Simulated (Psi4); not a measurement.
The Psi4 input:
```
memory 2 GB

molecule mol {
1 1
  F    -0.021022    1.090998   -0.294972
  O     0.159189    0.002840    0.494662
  F    -0.050006   -1.095741   -0.273088
  H    -0.634258    0.019968    1.155242
}

set basis aug-cc-pvdz
set reference rhf
set freeze_core true

energy('mp2')
print_variables()
```

Q: Predict the nuclear repulsion energy from MP2/aug-cc-pVDZ (Psi4).

A: 84.8759 Eh

Q: Estimate the MP2 correlation energy that MP2/aug-cc-pVDZ returns for this input.

A: -0.6167 Eh

Q: What is the computed number of basis functions (MP2/aug-cc-pVDZ)?

A: 78
